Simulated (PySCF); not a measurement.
Input for PySCF:
```python
from pyscf import gto, scf, cc

mol = gto.Mole()
mol.atom = '''
    C    -0.01166182   -0.08945283   -1.26513497
    C    -0.00757544   -0.00008331   -0.00740794
    H     0.04865840    0.76815996   -1.92812251
    H    -0.05703832   -1.03326988   -1.79977604
    O     0.10024135    0.07934483    1.19620992
    H    -0.67812734    0.16756814    1.79347667
'''
mol.basis = 'def2-sv(p)'
mol.charge = 1
mol.verbose = 4
mol.build()

mf = scf.RHF(mol)
mf.kernel()

mycc = cc.CCSD(mf)
mycc.direct = True
mycc.kernel()
et = mycc.ccsd_t()
print('E(CCSD(T)) = %.10f' % (mycc.e_tot + et))
```

Q: What does this run give for the total energy, SCF-reference HOMO-LUMO gap, SCF-reference HOMO energy, nuclear repulsion energy, number of basis functions?

A: 
```
Quantity                              Value
---------------------------  --------------
total energy                 -152.305210 Ha
SCF-reference HOMO-LUMO gap        14.19 eV
SCF-reference HOMO energy         -18.44 eV
nuclear repulsion energy         65.4538 Eh
number of basis functions                48
```
